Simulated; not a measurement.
Effect of the nuclear size on neutral roentgenium, [Rn] 5f14 6d10 7s1. Method: Dirac Kohn-Sham, LDA (Slater exchange, Perdew-Wang correlation), spin-unpolarised, spherical densities, finite nucleus; Fermi nuclear charge, rms radius 6.05 fm; computed with a radial shooting solver on a logarithmic mesh with Libxc functionals. The rms radius is varied about that value; shifts are against it.

rms radius (fm)  total energy shift (eV)  density at nucleus (e/bohr^3)  1s1/2 shift (meV)  2s1/2 shift (meV)  6s1/2 shift (meV)  6p1/2 shift (meV)  7s1/2 shift (meV)  6d5/2 shift (meV)  7p1/2 (empty) shift (meV)
5.0778                              -734                      3.731e+07            -263000             -55300               -275              -39.0              -28.8               5.18                      -1.10
5.6528                              -302                      3.386e+07            -108000             -22800               -113              -16.1              -11.8               2.13                     -0.456
6.0522                                 0                      3.183e+07              0.000              0.000              0.000              0.000              0.000              0.000                      0.000
6.2519                               152                      3.091e+07              54400              11400               56.8               8.13               5.94              -1.07                      0.230
7.5531                              1150                      2.603e+07             413000              86700                430               62.1               44.9              -8.14                       1.77

Slopes of the eigenvalues against <r^2> in GHz/fm^2, as finite differences over the two radii next to the reference (eigenvalue slopes, not the field-shift constants of lines): 1s1/2 5510000, 2s1/2 1160000, 6s1/2 5760, 6p1/2 823, 7s1/2 603, 6d5/2 -109, 7p1/2 (empty) 23.3.

Run times: 5 timed runs behind this needed 0.3 to 0.39 s of wall time each (median 0.36 s), on one thread (processor not recorded).
